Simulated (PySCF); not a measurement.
Orbital levels and atomic charges: C12H10O2S2Si

System: C12H10O2S2Si (OLED host and emitter), SMILES O=S1(=O)c2ccccc2Sc2c([SiH3])cccc21.

Cartesian coordinates (Å):
```
  1 O     0.704    1.537   -2.469
  2 S     0.876    1.677   -1.048
  3 O     1.413    2.913   -0.552
  4 C     1.889    0.318   -0.483
  5 C     3.185    0.535   -0.055
  6 C     3.983   -0.542    0.285
  7 C     3.473   -1.831    0.195
  8 C     2.167   -2.047   -0.203
  9 C     1.362   -0.962   -0.539
 10 S    -0.304   -1.273   -1.041
 11 C    -1.206    0.060   -0.307
 12 C    -2.470   -0.221    0.218
 13 Si   -3.159   -1.981    0.166
 14 C    -3.180    0.833    0.778
 15 C    -2.658    2.115    0.851
 16 C    -1.402    2.372    0.331
 17 C    -0.695    1.344   -0.264
 18 H     3.539    1.553   -0.012
 19 H     5.000   -0.383    0.608
 20 H     4.096   -2.675    0.448
 21 H     1.760   -3.045   -0.261
 22 H    -2.326   -2.824    1.024
 23 H    -4.522   -1.899    0.698
 24 H    -3.179   -2.475   -1.207
 25 H    -4.165    0.637    1.176
 26 H    -3.230    2.910    1.305
 27 H    -0.954    3.352    0.356
```

Method: CAM-B3LYP/def2-SVP, gas phase, PySCF, fitting set def2-universal-JFIT up to Ne and JKFIT beyond, grid level 1.

Give the orbital energies near the gap.


```tsv
orbital	eV
HOMO-4	-9.70
HOMO-3	-9.33
HOMO-2	-9.27
HOMO-1	-9.04
HOMO	-7.95
LUMO	-0.40
LUMO+1	-0.06
LUMO+2	0.14
LUMO+3	0.41
```

Give the partial charges of the non-hydrogen atoms.


| atom | Mulliken | IAO | Hirshfeld |
| --- | --- | --- | --- |
| O1 | -0.44 | -0.88 | -0.34 |
| S2 | 0.81 | 2.02 | 0.54 |
| O3 | -0.45 | -0.90 | -0.32 |
| C4 | -0.08 | -0.25 | -0.04 |
| C5 | 0.01 | -0.12 | -0.03 |
| C6 | 0.03 | -0.14 | -0.03 |
| C7 | 0.04 | -0.12 | -0.03 |
| C8 | 0.01 | -0.14 | -0.05 |
| C9 | -0.02 | -0.09 | -0.01 |
| S10 | 0.11 | 0.21 | 0.10 |
| C11 | -0.04 | -0.08 | -0.01 |
| C12 | -0.15 | -0.27 | -0.09 |
| Si13 | 0.45 | 0.63 | 0.31 |
| C14 | -0.01 | -0.11 | -0.03 |
| C15 | 0.04 | -0.14 | -0.04 |
| C16 | 0.01 | -0.12 | -0.03 |
| C17 | -0.07 | -0.25 | -0.04 |

Timing: the PySCF run behind this (27 atoms in its input) took 2.4 min of wall time on one thread of Arm Neoverse N1, with a peak memory of 0.62 GiB. The machine was shared, so the time is rough.
